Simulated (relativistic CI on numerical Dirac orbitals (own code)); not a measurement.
**Fr52+: sensitivity of the levels to the model**

Base calculation: Dirac-Coulomb-Breit CI, KLI orbitals optimised for each configuration, a model potential for QED, unscaled Slater integrals.

Configurations in the expansion (outside the closed core [Ar] 3d10): 4s²4p⁵, 4s4p⁶, 4s²4p⁴4d, 4s²4p⁴4f, 4s4p⁵4d, 4s4p⁵4f, 4s²4p³4d4f, 4p⁶4d, 4s4p⁴4d², 4p⁶4f, 4s4p⁴4f², 4p⁵4d², 4p⁴4d³, 4p⁴4d²4f. Double excitations out of closed p, d and f shells are left out; levels of such configurations are missing from the list, as are those of other unlisted configurations, and high levels can miss mixing partners.

The lowest level and the first level of each name with at least 55 % of one term (blank where a level has no safe partner in the second run):

```csv
Level,Base (eV),Shift (eV)
4s²4p⁵ ²P°3/2,0.000,0.000
4s²4p⁴4d ²D3/2,212.252,-0.019
4s²4p⁵ ²P°1/2,223.535,+0.005
4s²4p⁴4d ⁴F9/2,243.355,-0.021
4s²4p⁴4d ²P1/2,247.346,-0.019
4s4p⁶ ²S1/2,364.173,+0.039
4s²4p⁴4d ⁴D1/2,410.997,-0.025
4s²4p⁴4d ²G7/2,423.685,-0.024
4s²4p⁴4d ²G9/2,469.581,-0.026
4s²4p⁴4f ⁴D°1/2,489.369,-0.185
4s²4p⁴4f ⁴G°11/2,502.732,-0.197
4s²4p⁴4f ²F°7/2,510.586,-0.206
4s4p⁵4d ⁴P°1/2,558.540,+0.017
4s4p⁵4d ⁴P°3/2,565.731,+0.015
```

At this charge energies of transitions that change n are usually good to better than 1 %, and those within a shell (Δn = 0) to a few per cent.

Problem. One thing was changed in a second run, which moved the levels as shown. Which?
A. P86 correlation estimate
B. QED terms removed
C. Breit term removed
D. configuration mixing switched off
E. one mean potential for all configurations

Solution. E. One mean potential for all configurations. One potential for all configurations removes the relaxation of the orbitals, which moves whole configurations and changes the integrals a little.

LS names give the leading component of a level, which can be under half, so a name can repeat, a term be missing and a line seem to break the LS rules.

Of two timed runs behind this, the shorter took 1.3 s of wall time and the longer 1.6 s, on one thread of Arm Neoverse V2. The hosts were shared with other jobs, which can slow a run.
